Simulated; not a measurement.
Start from `CC(F)[BH][AlH2]` and change one atom or group to get `CC(F)C=[Se]`.

PBE0-D4/def2-TZVP geometries, multiplicity 1. Each molecule was computed in one conformer, which needn't be the lowest.

Scalar relativity is left out up to krypton.

```tsv
property	`CC(F)[BH][AlH2]`
HOMO–LUMO gap (ωB97M-V/def2-TZVPP) / eV	8.88
HOMO energy (PBE/def2-TZVPP) / eV	-5.71
HOMO energy (ωB97M-V/def2-TZVPP) / eV	-9.00
LUMO energy (PBE0/def2-TZVPP) / eV	-2.09
HOMO–LUMO gap (B3LYP/def2-TZVPP) / eV	4.41
HOMO energy (PBE0/def2-TZVPP) / eV	-6.86
```

Task: What does the change do to each property? (An estimate is asked.)

Result: the program gave:
| property | `CC(F)C=[Se]` | shift |
| --- | --- | --- |
| HOMO–LUMO gap (ωB97M-V/def2-TZVPP) / eV | 8.04 | -0.84 |
| HOMO energy (PBE/def2-TZVPP) / eV | -5.14 | 0.57 |
| HOMO energy (ωB97M-V/def2-TZVPP) / eV | -8.51 | 0.49 |
| LUMO energy (PBE0/def2-TZVPP) / eV | -2.56 | -0.47 |
| HOMO–LUMO gap (B3LYP/def2-TZVPP) / eV | 3.33 | -1.08 |
| HOMO energy (PBE0/def2-TZVPP) / eV | -6.31 | 0.55 |

With PBE0 the HOMO rises by 0.55 eV and the LUMO falls by 0.47 eV, so the gap narrows by about 1.02 eV. PBE moves the HOMO by 0.57 eV and ωB97M-V by 0.49 eV.

B3LYP here is the variant with VWN-RPA as its local correlation; programs differ in this.

Spin–orbit coupling is left out; it splits and shifts lone-pair levels of the heavy atoms by tenths of an eV.

Wall-clock times of runs on species here (10 to 12 atoms): PBE0-D4/def2-TZVPP single point (2 runs), 2.6 to 3.6 s each; B97M-V/def2-TZVPP single point, 7.5 s; wB97M-V/def2-TZVPP single point (2 runs), 11 to 13 s each; PBE0-D4/def2-TZVP relaxation (2 runs), 18 to 31 s each; PBE0-D4/def2-TZVP vibrational analysis, 3.3 min. They ran on 4 threads of AMD EPYC 7R13 or Arm Neoverse V2. The hosts were shared with other jobs. The program was a development build.
